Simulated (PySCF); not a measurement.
This PySCF input asks for the NMR shieldings of SMILES BN(B(N)Br)[C@H](C)CC, C$_{4}$H$_{13}$B$_{2}$BrN$_{2}$; the geometry comes from GFN2-xTB.

```python
import basis_set_exchange as bse
import numpy as np
from pyscf import gto, dft
from pyscf.prop import nmr

atoms = """
B     1.139255   -1.114042   -0.927702
N     0.805345   -0.329752    0.187015
B     1.771207    0.574593    0.768502
N     2.891794    1.037246    0.092869
Br    1.576872    1.244402    2.546832
C    -0.544500   -0.345610    0.779071
C    -1.300390   -1.655760    0.583549
C    -1.355238    0.865982    0.278743
C    -1.517282    0.930098   -1.235097
H     2.237186   -1.080506   -1.338607
H     0.363139   -1.812688   -1.446556
H     3.115671    0.773647   -0.850419
H     3.586004    1.628365    0.519311
H    -0.431683   -0.224185    1.864591
H    -0.671104   -2.496177    0.866371
H    -2.178956   -1.648370    1.224926
H    -1.624018   -1.794438   -0.441916
H    -0.858575    1.778901    0.619239
H    -2.338811    0.833269    0.751641
H    -2.100211    0.090748   -1.604694
H    -0.545944    0.915202   -1.726192
H    -2.030172    1.848460   -1.512326
"""
names = dict.fromkeys(["B", "N", "Br", "C", "H"], "pcSseg-1")
basis = {el: gto.basis.parse(bse.get_basis(n, elements=[el], fmt="nwchem")) for el, n in names.items()}
mol = gto.M(atom=atoms, basis=basis, charge=0, verbose=0)
mf = dft.RKS(mol, xc="PBE0")
mf.grids.level = 2
mf.grids.alignment = dft.numint.BLKSIZE   # the property module wants whole blocks of grid points
mf.conv_tol = 1e-9
mf.kernel()

calc = nmr.RKS(mf)   # GIAO
C = mf.mo_coeff
Co = C[:, mf.mo_occ > 0]
resp = mf.gen_response(singlet=True, hermi=2)
def vind(x):   # induced exchange potential for any number of trial vectors
    d = np.einsum("pi,xij,qj->xpq", C, 2 * x.reshape(-1, C.shape[1], Co.shape[1]), Co, optimize=True)
    return np.einsum("xpq,pi,qj->xij", resp(d - d.transpose(0, 2, 1)), C, Co, optimize=True).ravel()
mo1, _ = nmr.rhf.solve_mo1(calc, with_cphf=vind)
sigma = calc.kernel(mo1)
for i, s in enumerate(sigma):   # ppm
    print("%2d %-2s %9.2f" % (i, mol.atom_pure_symbol(i), np.trace(s) / 3))
```

Q: Give the expected output.

A: 
```
 0 B      59.78
 1 N      84.58
 2 B      68.10
 3 N     170.46
 4 Br   2566.39
 5 C     129.60
 6 C     164.62
 7 C     156.26
 8 C     180.71
 9 H      26.26
10 H      26.65
11 H      27.73
12 H      28.05
13 H      26.91
14 H      30.74
15 H      30.66
16 H      29.84
17 H      30.08
18 H      30.38
19 H      30.86
20 H      31.02
21 H      30.84
```

These numbers come from an equivalent density-fitted implementation of the same equations, which agrees with the script to about 0.01 ppm for H and up to a few tenths of a ppm for heavy atoms, so last digits may differ.

Relativistic effects, spin–orbit coupling among them, are left out; they matter for Br and for the light atoms bonded to it.

Size and cost of the density-fitted run: 242 basis functions, 65 s wall time on 1 thread of an Arm Neoverse V2, shared host; peak memory 1.1 GiB.
